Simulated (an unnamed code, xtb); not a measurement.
One start, two levels: CH4Cl2Si2, drawn as [SiH]C([SiH3])(Cl)Cl.

```xyz
9

Cl     2.1838     0.7596     0.5430
Si    -0.4939    -0.4920     0.8948
Cl     1.2269    -1.1196    -1.4519
Si    -0.0109     1.5826    -1.2907
C      0.7495     0.1740    -0.3293
H     -1.6810    -0.9782     0.1759
H      0.1080    -1.6014     1.6491
H     -0.8879     0.5747     1.8273
H     -1.1943     1.1003    -2.0182
```
Charge 0, spin multiplicity 1.

With GFN2-xTB (xtb) the first stationary point (minimum) lies 0.257 eV below the start; the intended bonds are there; point group C1.

**Question.** What does PBE0/def2-TZVP, restricted (unnamed code) give from the same start?

**Answer.** A different structure: the first stationary point (minimum) lies 0.67 eV below the start; it rearranges (formed Cl3–Si4); point group C1.
Distances (Å): Cl1–C5 1.758, Si2–C5 1.888, Si2–H6 1.481, Si2–H7 1.485, Si2–H8 1.484, Cl3–Si4 2.387, Cl3–C5 1.861, Si4–C5 1.932, Si4–H9 1.527; angles (°): C5–Si2–H6 108.7, C5–Si2–H7 110.3, C5–Si2–H8 106.2, H6–Si2–H7 110.8, H6–Si2–H8 110.8, H7–Si2–H8 109.8, Si4–Cl3–C5 52.3, Cl3–Si4–C5 49.7, Cl3–Si4–H9 88.9, C5–Si4–H9 91.1, Cl1–C5–Si2 111.4, Cl1–C5–Cl3 110.6, Cl1–C5–Si4 116.8, Si2–C5–Cl3 109.2 (the first ones only). PBE0: Another start of this set ends 3.65 eV lower at this level ([SiH2]=C[SiH](Cl)Cl; Cs). Bonds are judged by distance (1.2 times the sum of covalent radii, 1.32 for bridging hydrogen, 1.5 where pieces are held stiffly; atoms across a flat four-ring of two O, N, S or halogen bridges, and doubly bridged s-block atoms, are not joined).
